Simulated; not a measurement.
Species: Ba II. Configuration: [Xe] 6s0.75 5d0.25 (fractional occupations, a model configuration). Method: scalar-relativistic Kohn-Sham, exchange-only PBE, spin-polarised, spherical densities, point nucleus; open shells are filled with parallel spins first (spin-orbit coupling, left out, can overturn this in heavy ions); computed with a radial shooting solver on a logarithmic mesh with Libxc functionals.

Unscreened Slater integrals over Kohn-Sham orbitals (cm^-1). They are taken over the spin-up orbitals. Empty in this configuration: 6p.

F0(5d,5d): 60218
F2(5d,5d): 30370
F4(5d,5d): 19673
F0(5d,6s): 49666
G2(5d,6s): 17622
F0(5d,5p): 73200
F2(5d,5p): 32110
G1(5d,5p): 35237
G3(5d,5p): 21516
F0(5d,5s): 75575
G2(5d,5s): 20426
F0(5d,6p): 41681
F2(5d,6p): 16413
G1(5d,6p): 11745
G3(5d,6p): 8509.3
F0(6s,6s): 44536
F0(6s,5p): 55051
G1(6s,5p): 4505.3
F0(6s,5s): 55992
G0(6s,5s): 2400.4
F0(6s,6p): 38910
G1(6s,6p): 23950
F0(5p,5p): 102380
F2(5p,5p): 54987
F0(5p,5s): 110050
G1(5p,5s): 73145
F0(5p,6p): 44726
F2(5p,6p): 10064
G0(5p,6p): 1970.3
G2(5p,6p): 2624.3
F0(5s,5s): 120210
F0(5s,6p): 45338
G1(5s,6p): 3215.2
F0(6p,6p): 35344
F2(6p,6p): 19355

Derived for the open shells (J is the average intra-shell exchange parameter used in DFT+U). 5d: Racah B = F2/49 - 5 F4/441 = 396.7 cm^-1, C = 35 F4/441 = 1561 cm^-1, C/B = 3.94, F4/F2 = 0.648, J = (F2 + F4)/14 = 3575 cm^-1.

Run time: the calculation behind this needed 0.34 s (wall time) on one thread (processor not recorded).
